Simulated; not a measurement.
```yaml
crystal:
  periodic: [false, false, false]
  atoms:
    - {symbol: C, position_ang: [-0.874367, 1.881682, -0.494755]}
    - {symbol: C, position_ang: [-0.623738, 1.351267, 0.769985]}
    - {symbol: Sn, position_ang: [0.317733, -0.654745, 1.064039]}
    - {symbol: C, position_ang: [0.716571, -1.542834, -0.959987]}
    - {symbol: H, position_ang: [-0.613538, 1.321277, -1.454348]}
    - {symbol: H, position_ang: [-1.355356, 2.907851, -0.637146]}
    - {symbol: H, position_ang: [-0.911395, 1.968370, 1.687373]}
    - {symbol: H, position_ang: [1.850646, -0.479314, 1.989068]}
    - {symbol: H, position_ang: [-0.786422, -1.713254, 2.010940]}
    - {symbol: H, position_ang: [1.424745, -0.866738, -1.553358]}
    - {symbol: H, position_ang: [-0.264322, -1.657354, -1.539157]}
    - {symbol: H, position_ang: [1.200292, -2.573958, -0.846638]}
basis:
  gaussian: {orbitals: def2-TZVP, fitting: {mean_field: cc-pVTZ-jkfit}}
total_charge: 1
magnetization: {spin_polarized: true, initial_magnetization: 1}
hamiltonian: {xc: {name: r2SCAN50}}
scf: {lower_state_search: off}
```

```sh
$ dft run in.yaml --threads 4 --pin off --events-out ev --progress --plain --max-ram 10444MiB
```

It prints (some lines left out):

```
Functional definition: r2SCAN50
Error: <dir> the basis set cc-pVTZ-JKFIT has no functions for Sn
```
